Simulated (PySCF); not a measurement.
Chain-length series, n-germane fluoro/fluoro (end groups after the name). All species are isolated molecules in the gas phase. One relaxed conformer stands for each flexible species; it need not be the lowest. Strings in code marks are SMILES.

The HOMO–LUMO gap from two functionals at the same geometries (PBE-D3(BJ)/def2-SVP), both in PySCF: PBE-D3(BJ)/def2-TZVP and PBE0-D3(BJ)/def2-TZVP. 

```csv
species,PBE0-D3(BJ)/def2-TZVP (eV)
n = 1 (`[F][GeH2][F]`),9.96
n = 2 (`[GeH2]([F])[GeH2][F]` (F–Ge–Ge–F torsion 177°)),7.19
"n = 3 (`[F][GeH2][GeH2][GeH2][F]` (F–Ge–Ge–Ge torsion 178°, Ge–Ge–Ge–F torsion 178°))",6.85
n = 4 (`[F][GeH2][GeH2][GeH2][GeH2][F]`),6.57
n = 5 (`[F][GeH2][GeH2][GeH2][GeH2][GeH2][F]`),6.18
n = 7 (`[F][GeH2][GeH2][GeH2][GeH2][GeH2][GeH2][GeH2][F]`),5.74
n = 8 (`[GeH2]([GeH2][GeH2][GeH2][GeH2][F])[GeH2][GeH2][GeH2][F]`),5.58
```

**Question.** What does PBE-D3(BJ)/def2-TZVP give for each?

**Answer.** 
- n = 1 (`[F][GeH2][F]`): 7.45
- n = 2 (`[GeH2]([F])[GeH2][F]` (F–Ge–Ge–F torsion 177°)): 5.07
- n = 3 (`[F][GeH2][GeH2][GeH2][F]` (F–Ge–Ge–Ge torsion 178°, Ge–Ge–Ge–F torsion 178°)): 4.87
- n = 4 (`[F][GeH2][GeH2][GeH2][GeH2][F]`): 4.68
- n = 5 (`[F][GeH2][GeH2][GeH2][GeH2][GeH2][F]`): 4.38
- n = 7 (`[F][GeH2][GeH2][GeH2][GeH2][GeH2][GeH2][GeH2][F]`): 4.05
- n = 8 (`[GeH2]([GeH2][GeH2][GeH2][GeH2][F])[GeH2][GeH2][GeH2][F]`): 3.93
Over these rows, drawn at random from the members with no instability flagged (it was tested for open shells, ions and some series alone), PBE minus PBE0-D3(BJ): mean -1.95 eV, from -2.51 eV to -1.65 eV.
